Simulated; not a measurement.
Basis-set extrapolation for C₂H₅Cl₂Si₂, SMILES `C=C[SiH](Cl)[SiH]Cl` radical (PBE0-D4/def2-TZVP geometry, frozen core, the Gaussian-basis code of the program). Multiplicity 2, UHF reference.

```csv
,def2-TZVPP,def2-QZVPP
HF,-1575.643545,-1575.690065
MP2 correlation,-0.909000,-0.986878
CCSD(T) correlation,-1.029577,not run
```

Energies in hartree. Use E(X) = E(∞) + A·exp(−7.88·√X) for Hartree–Fock and E(X) = E(∞) + B·X^(−2.97) for correlation, with X = 3 and 4, and add CCSD(T) minus MP2 of the smaller set to the MP2 limit.

What is the CCSD(T) energy at the basis-set limit?

HF limit: -1575.690065 + (-0.046520) × 0.13774 = -1575.69647. MP2 limit: -0.986878 + (-0.077878) × 0.74074 = -1.04457. Higher-order term: -1.029577 − (-0.909000) = -0.12058. Total: -1576.86162 hartree, 494.9 kJ/mol below CCSD(T)/def2-TZVPP.

Wall-clock times of runs on this molecule (11 atoms): PBE0-D4/def2-TZVPP single point, 2.5 s; PBE0-D4/def2-TZVP vibrational analysis, 83 s. They ran on one NVIDIA H100 GPU, with 3 threads (processor not recorded). Some GPUs were shared, and the program was a development build.
